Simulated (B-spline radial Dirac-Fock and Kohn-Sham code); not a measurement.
## Compton profile of Rf⁸²⁺

System: Rf⁸²⁺, configuration [Ar] 3d4 (predicted ground configuration).

Input file task.json (cfg lists n, l and occupation; rrms is the nuclear radius in fm):

```json
{"items": [{
  "Z": 104,
  "q": 82,
  "cfg": [[1, 0, 2], [2, 0, 2], [2, 1, 6], [3, 0, 2], [3, 1, 6], [3, 2, 4]],
  "A": 267,
  "rrms": 5.9532,
  "do": ["scatter"],
  "s": [0.0, 0.05, 0.1, 0.15, 0.2, 0.25, 0.3, 0.35, 0.4, 0.45, 0.5, 0.6, 0.7, 0.8, 0.9, 1.0, 1.1, 1.2, 1.4, 1.6, 1.8, 2.0, 2.5, 3.0, 3.5, 4.0, 5.0, 6.0],
  "pz": [0, 0.1, 0.2, 0.3, 0.4, 0.5, 0.6, 0.8, 1.0, 1.2, 1.4, 1.6, 1.8, 2.0, 2.5, 3.0, 4.0, 5.0, 7.0, 10.0, 15.0, 20.0, 30.0, 40.0, 60.0, 100.0],
  "hv_scatter": [1000, 2000, 5000, 8047.8, 50000, 200000, 500000, 1000000]
}]}
```

Command: `python xray_run.py task.json out`

Level of theory: the impulse approximation on Dirac-Fock densities; a radial atomic solver. pz is in atomic units of momentum; subshell profiles are per electron, for a selection of subshells; open shells are spread over both j values by their weights.

```
 pz   J total   J 2s1/2   J 3p1/2   J 3d5/2
  0    0.4722    0.0218    0.0265    0.0201
  1    0.4712    0.0217    0.0265    0.0201
1.2    0.4708    0.0217    0.0265    0.0201
1.4    0.4702    0.0217    0.0265    0.0201
1.6    0.4696    0.0217    0.0265    0.0201
1.8    0.4689    0.0216    0.0265    0.0201
  2    0.4681    0.0216    0.0265    0.0201
2.5    0.4658    0.0215    0.0265    0.0201
  3    0.4629    0.0214    0.0264    0.0201
  4    0.4556    0.0211    0.0263    0.0201
  5    0.4461    0.0207    0.0262    0.0201
  7    0.4210    0.0197    0.0253    0.0200
 10    0.3706    0.0178    0.0227    0.0196
 15    0.2740    0.0140    0.0153    0.0173
 20    0.1933    0.0101   0.00794    0.0130
 30    0.1036   0.00420   0.00161   0.00506
 40   0.06102   0.00151   0.00103   0.00157
 60   0.02398  0.000514  0.000758  0.000153
100  0.006472  0.000404  0.000165  3.63e-06
```

J(0) = 0.4722. The 3p3/2 subshell gives the largest part, 26 %.

Mean momentum ⟨p⟩ by subshell (a.u.): 1s1/2 145, 2s1/2 51.5, 2p1/2 65.9, 2p3/2 48.2, 3s1/2 26.1, 3p1/2 30.7, 3p3/2 25.6, 3d3/2 30.4, 3d5/2 29.1.

Values without a named source are computed, but for edge energies of neutral atoms, which are taken from tables.
